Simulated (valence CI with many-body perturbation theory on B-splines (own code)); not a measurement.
# Mt⁴⁶⁺: one-electron terms

Method: configuration interaction combined with many-body perturbation theory (CI+MBPT): three valence electrons over a frozen Dirac-Fock core [Kr] 4d10 4f14, radial functions for each j: 11 s, 11 p, 9 d, 7 f, 5 g, 2 h, 1 i, with the one-electron correlation potential Σ1, the two-electron term Σ2, the three-electron term Σ3, Breit, model QED; selected CI, second order for the rest (own B-spline code, finite nucleus).

No measured spectrum was set against this ion. As an estimate, large intervals hold to a few tenths of a per cent, small ones and those within an open d or f shell to about a per cent. The list stops below the first excitations out of the core. The start configuration was taken from a lighter ion of the sequence.

These are the spectroscopic orbitals of the CI (the correlating ones are not listed), shaped by the core and the other valence electrons. h is the expectation value of the core's Dirac-Fock operator, without the valence repulsion; Σ1 is computed up to l = 3 at one energy for each symmetry, that of its lowest orbital but kept below the first core excitation, so for empty shells it is not the orbital's own correlation shift; Breit and QED include the response of the core.

| Orbital | h (hartree) | Σ1 (cm⁻¹) | Breit (cm⁻¹) | QED (cm⁻¹) | ⟨r⟩ (bohr) |
| --- | --- | --- | --- | --- | --- |
| 5s1/2 | -84.632 | -28508 | 22852 | 16675 | 0.4450 |
| 6s1/2 | -52.383 | -10118 | 10586 | 7866 | 0.7179 |
| 7s1/2 | -35.739 | -4964 | 5718 | 4351 | 1.054 |
| 8s1/2 | -25.96 | -2868 | 3495 | 2673 | 1.453 |
| 5p1/2 | -80.698 | -29304 | 34631 | 3443 | 0.4486 |
| 6p1/2 | -50.361 | -10444 | 16179 | 1629 | 0.7298 |
| 7p1/2 | -34.57 | -5213 | 8766 | 918 | 1.072 |
| 8p1/2 | -25.225 | -3038 | 5415 | 569 | 1.477 |
| 5p3/2 | -72.086 | -20563 | 14483 | 3538 | 0.5050 |
| 6p3/2 | -46.122 | -8178 | 7113 | 1757 | 0.7989 |
| 7p3/2 | -32.145 | -4282 | 4819 | 1015 | 1.155 |
| 8p3/2 | -23.704 | -2565 | 3031 | 640 | 1.574 |
| 5d3/2 | -66.128 | -19157 | 12342 | -503 | 0.5131 |
| 6d3/2 | -42.987 | -8088 | 6263 | -243 | 0.8198 |
| 7d3/2 | -30.294 | -4372 | 3672 | -139 | 1.188 |
| 5d5/2 | -64.622 | -17460 | 8245 | 128 | 0.5266 |
| 6d5/2 | -42.211 | -7494 | 4162 | 76.1 | 0.8359 |
| 7d5/2 | -29.837 | -4073 | 2502 | 48.1 | 1.207 |
| 5f5/2 | -57.407 | -16148 | 4593 | -660 | 0.5319 |
| 6f5/2 | -38.48 | -7172 | 2491 | -349 | 0.8571 |
| 5f7/2 | -56.982 | -15356 | 2438 | -366 | 0.5369 |
| 6f7/2 | -38.25 | -6790 | 1250 | -191 | 0.8631 |
| 5g7/2 | -50.196 |  | 1307 | -188 | 0.5243 |
| 5g9/2 | -50.121 |  | 183 | -99 | 0.5260 |

Among the shells of the start configuration 5s2 5p1, Σ1 is largest in size for 5p1/2, where it is 0.17 % of h.

Lowest root of each symmetry, sizes in configuration state functions:

| J | Parity | Roots | Reference | Variational | Second order | Change by selected CI (cm⁻¹) | Change by second order (cm⁻¹) |
| --- | --- | --- | --- | --- | --- | --- | --- |
| 1/2 | even | 2 | 48 | 3230 | 6663 | -3800 | -1 |
| 3/2 | even | 3 | 79 | 5746 | 15121 | -2148 | -1 |
| 5/2 | even | 2 | 87 | 5732 | 19999 | -2697 | -3 |
| 1/2 | odd | 2 | 47 | 3163 | 6817 | -3521 | -1 |
| 3/2 | odd | 2 | 77 | 4730 | 12737 | -3104 | -2 |

Run time: the run behind this took 83 s of wall time on one thread of Intel Xeon Platinum 8375C (Ice Lake). The host was shared with other jobs, which can slow a run.
